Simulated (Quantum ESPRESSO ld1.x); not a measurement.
The bromine ion Br3+, 32 electrons, occupied as [Ar] 3d10 4s2 4p2 (the NIST ground configuration). Calculated with ld1.x of Quantum ESPRESSO 7.5: Dirac Kohn-Sham, relativistic LDA (MacDonald-Vosko exchange, VWN5 correlation), spin-unpolarised, spherical densities, point nucleus; open shells are shared between the two j in proportion to 2j + 1.

Normalised radial functions P(r) = r R(r) (large component), r in bohr:

r           3p1/2    4p3/2
0.004122   0.0114   0.0027
0.005368   0.0177   0.0044
0.006989   0.0275   0.0072
0.009101   0.0427   0.0117
0.01185    0.0663   0.0188
0.01543    0.1021   0.0299
0.02009    0.1550   0.0464
0.02596    0.2278   0.0696
0.0338     0.3293   0.1024
0.04401    0.4571   0.1442
0.05731    0.6000   0.1915
0.07462    0.7278   0.2345
0.09716    0.7861   0.2549
0.1265     0.7007   0.2273
0.1647     0.4056   0.1284
0.2145    -0.1056  -0.0435
0.2793    -0.7275  -0.2469
0.3637    -1.2475  -0.3933
0.4736    -1.4512  -0.3828
0.6167    -1.2767  -0.1689
0.803     -0.8641   0.1972
1.046     -0.4412   0.5790
1.362     -0.1623   0.8162
1.773     -0.0399   0.8105
2.309     -0.0059   0.5929
3.006     -0.0005   0.3104
3.914     0.0000   0.1087
5.097     0.0000   0.0231

3p1/2: eigenvalue -216.01 eV, 1 radial node at r = 0.205 bohr, <r> = 0.557 bohr, 90 % of the charge inside 0.852 bohr. 4p3/2: eigenvalue -39.908 eV, 2 radial nodes at r = 0.202, 0.703 bohr, <r> = 1.77 bohr, 90 % of the charge inside 2.61 bohr.

Cost: the run behind this took 1.5 s (wall time) on one thread (processor not recorded).
